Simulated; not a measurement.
Values are calculated unless marked as measured or tabulated.
All-electron atom: V I in [Ar] 3d2 4s2 4d1 (not the ground configuration). Level of theory: scalar-relativistic Kohn-Sham, SOGGA, spin-polarised, spherical densities, point nucleus; open shells are filled with parallel spins first (a radial shooting solver on a logarithmic mesh with Libxc functionals).

X-ray form factor f0, the Fourier transform of the density (f0(0) = 23):

sin(theta)/lambda (1/angstrom)  f0 (electrons)
0.05                                    21.595
0.1                                     19.977
0.15                                    18.300
0.2                                     16.687
0.25                                    15.224
0.3                                     13.886
0.4                                     11.544
0.5                                      9.716
0.6                                      8.414
0.8                                      6.891
1                                        5.960
1.25                                     4.930
1.5                                      3.958
2                                        2.510

Timing: the calculation behind this took 0.19 s on one thread (processor not recorded).
